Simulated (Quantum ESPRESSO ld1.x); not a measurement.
Problem. The nobelium ion No52+, configuration [Kr] 4d10 4f3 6f1 (not the ground configuration). All-electron calculation, scalar-relativistic Kohn-Sham, LDA (Slater exchange, Perdew-Zunger correlation), spin-unpolarised, spherical densities, point nucleus. Program: ld1.x of Quantum ESPRESSO 7.5. Some entries of the table are withheld. Estimate them.

| orbital | occ. | eigenvalue (eV) | <r^2> (bohr^2) |
|---|---|---|---|
| 1s | 2 | (1) | 0.0001916 |
| 2s | 2 | (2) | 0.002825 |
| 2p | 6 | -25825.007 | 0.002706 |
| 3s | 2 | -10164.026 | 0.01800 |
| 3p | 6 | -8518.105 | 0.02019 |
| 3d | 10 | -7346.628 | 0.01690 |
| 4s | 2 | (3) | (4) |
| 4p | 6 | -3794.144 | 0.08733 |
| 4d | 10 | -3334.315 | 0.08908 |
| 4f | 3 | (5) | 0.07490 |
| 6f | 1 | -1177.388 | (6) |

Solution. 
(1) 1s eigenvalue (eV): -152948.962
(2) 2s eigenvalue (eV): -31871.039
(3) 4s eigenvalue (eV): -4368.849
(4) 4s <r^2> (bohr^2): 0.07494
(5) 4f eigenvalue (eV): -2926.401
(6) 6f <r^2> (bohr^2): 0.7223

The calculation behind this took 1.3 s of wall time on one thread (processor not recorded).
